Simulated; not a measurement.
At54+, configuration [Ar] 3d10 4s2 4p1. Calculated with a radial shooting solver on a logarithmic mesh with Libxc functionals: scalar-relativistic Kohn-Sham, BLYP, spin-polarised, spherical densities, finite nucleus; open shells are filled with parallel spins first (spin-orbit coupling, left out, can overturn this in heavy ions); Fermi nuclear charge, rms radius 5.5391 fm.

Radial electron density D(r) = 4 pi r^2 rho(r):

r (bohr)  D(r) (e/bohr)   spin D(r)
0.001208          19.19   -0.000141
0.001535          26.44  -0.0000552
0.001936          35.52    0.000219
0.002461          47.27    0.000957
0.003129          61.38     0.00271
0.003946          76.71     0.00646
0.005016          92.99      0.0147
0.006377          107.4      0.0316
0.008106          117.2      0.0648
0.01022           119.7       0.124
0.013             115.2       0.229
0.01652           107.4       0.392
0.02083           104.8       0.598
0.02649           115.2       0.804
0.03367           138.0       0.873
0.04246           157.1       0.668
0.05398           154.8       0.221
0.06862           131.3    0.000246
0.08654           116.9       0.556
0.11              129.0        1.55
0.1399            137.2        1.41
0.1764            105.3       0.165
0.2242            54.18       0.717
0.285             25.69        3.54
0.3595            14.22        4.09
0.457             4.983        1.82
0.5809           0.7215       0.304
0.7326          0.03890      0.0187
0.9314        0.0004978    0.000276

D(r) has 3 maxima, at r = 0.00990, 0.0471, 0.132 bohr, and minima at 0.0199, 0.0872 bohr, inside which lie 1.89, 11.01 electrons.

Time and hardware: the calculation behind this took 0.18 s of wall time on one thread (processor not recorded).
